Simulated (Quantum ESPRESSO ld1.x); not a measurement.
Results of a calculation; reference values are marked as such.
Task: Species: Ra3+. Configuration: [Hg] 6p5. Code: ld1.x of Quantum ESPRESSO 7.5. Model: scalar-relativistic Kohn-Sham, Slater X-alpha with alpha = 1, spin-unpolarised, spherical densities, point nucleus. Some entries of the table are withheld. Estimate them.

| orbital | occ. | eigenvalue (eV) | r(max) (bohr) |
|---|---|---|---|
| 1s | 2 | -104681 | (1) |
| 2s | 2 | -19338.7 | 0.05150 |
| 2p | 6 | -16315.9 | 0.04351 |
| 3s | 2 | -4842.66 | 0.1453 |
| 3p | 6 | -3992.18 | 0.1469 |
| 3d | 10 | (2) | 0.1198 |
| 4s | 2 | -1221.57 | 0.3242 |
| 4p | 6 | -942.161 | 0.3442 |
| 4d | 10 | -644.300 | (3) |
| 4f | 14 | -321.630 | 0.3043 |
| 5s | 2 | -280.745 | (4) |
| 5p | 6 | -196.220 | 0.7560 |
| 5d | 10 | (5) | 0.8650 |
| 6s | 2 | -63.9794 | 1.474 |
| 6p | 5 | -43.3621 | 1.744 |
| 5f | 0 | -23.6398 | (6) |
| 7s | 0 | -20.9457 | 3.184 |

Result: 
(1) 1s r(max) (bohr): 0.008760
(2) 3d eigenvalue (eV): -3206.16
(3) 4d r(max) (bohr): 0.3474
(4) 5s r(max) (bohr): 0.6817
(5) 5d eigenvalue (eV): -103.470
(6) 5f r(max) (bohr): 1.243

Cost: the calculation behind this took 0.81 s of wall time on one thread (processor not recorded).
